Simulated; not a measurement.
Mean bond length (Å) of eight silicon and germanium compounds: PBE-D3(BJ) beside B3LYP-D3(BJ), computed with an electronic-structure code for isolated molecules in the bases named; differences from unrounded values. The eight are the first of their class met in an unordered collection, after screening for sound electronic states; none was chosen by its value. Each level has its own optimised geometry.

| molecule | basis | B3LYP-D3(BJ) |
|---|---|---|
| Cl₂GeH₄OSi, SMILES Cl[SiH](Cl)[O][GeH3] | def2-SVP | 1.708 |
| H8N2OSi2, SMILES N[Si@@H](O)N[SiH3] | def2-SVP | 1.404 |
| C₂H₅ClGeO, SMILES [CH2]1O[CH2][GeH]1[Cl] | def2-SVP | 1.500 |
| CH11NOSi3, SMILES C[Si@@H]([SiH3])O[SiH2]N | def2-SVP | 1.474 |
| C2H10O2Si2, SMILES CO[Si@@H](O)C[SiH3] | def2-SVP | 1.397 |
| C3H14Si3, SMILES C[SiH2]CC[SiH2][SiH3] | def2-SVP | 1.461 |
| Si(Cl)3(SMe) (CH₃Cl₃SSi), SMILES CS[Si](Cl)(Cl)Cl | def2-SVP | 1.679 |
| silylmethoxysilane (CH₈OSi₂), SMILES O(C[SiH3])[SiH3] | def2-SVP | 1.469 |

Question: Estimate the PBE-D3(BJ) values and say how PBE-D3(BJ) differs from B3LYP-D3(BJ) over the set. (The exact figures need the calculation; the answer reports its results.)

Answer: 
```
molecule                                               PBE-D3(BJ)  difference
-----------------------------------------------------  ----------  ----------
Cl₂GeH₄OSi, SMILES Cl[SiH](Cl)[O][GeH3]                     1.718       0.011
H8N2OSi2, SMILES N[Si@@H](O)N[SiH3]                         1.414       0.011
C₂H₅ClGeO, SMILES [CH2]1O[CH2][GeH]1[Cl]                    1.508       0.008
CH11NOSi3, SMILES C[Si@@H]([SiH3])O[SiH2]N                  1.484       0.010
C2H10O2Si2, SMILES CO[Si@@H](O)C[SiH3]                      1.406       0.010
C3H14Si3, SMILES C[SiH2]CC[SiH2][SiH3]                      1.470       0.009
Si(Cl)3(SMe) (CH₃Cl₃SSi), SMILES CS[Si](Cl)(Cl)Cl           1.685       0.006
silylmethoxysilane (CH₈OSi₂), SMILES O(C[SiH3])[SiH3]       1.481       0.011
```
PBE-D3(BJ) lies below B3LYP-D3(BJ) in 0 and above it in 8 of the eight; the mean signed difference is 0.010 and the largest 0.011 Å.
